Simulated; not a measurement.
Ac4+, 85 electrons, occupied as [Hg] 6p5. Calculated with a radial shooting solver on a logarithmic mesh with Libxc functionals: scalar-relativistic Kohn-Sham, BLYP, spin-polarised, spherical densities, point nucleus; open shells are filled with parallel spins first (spin-orbit coupling, left out, can overturn this in heavy ions).

Unscreened Slater integrals over Kohn-Sham orbitals (cm^-1). They are taken over the spin-up orbitals.

integral    value
F0(6p,6p)  105330
F2(6p,6p)   58103
F0(6p,6s)  113730
G1(6p,6s)   72184
F0(6p,5d)  127390
F2(6p,5d)   43925
G1(6p,5d)   13918
G3(6p,5d)   13131
F0(6s,6s)  125780
F0(6s,5d)  147380
G2(6s,5d)   26994
F0(5d,5d)  205870
F2(5d,5d)  109220
F4(5d,5d)   74187

Derived for the open shells (J is the average intra-shell exchange parameter used in DFT+U). 6p: J = F2/5 = 11620 cm^-1.

The calculation behind this took 0.41 s of wall time on one thread (processor not recorded).
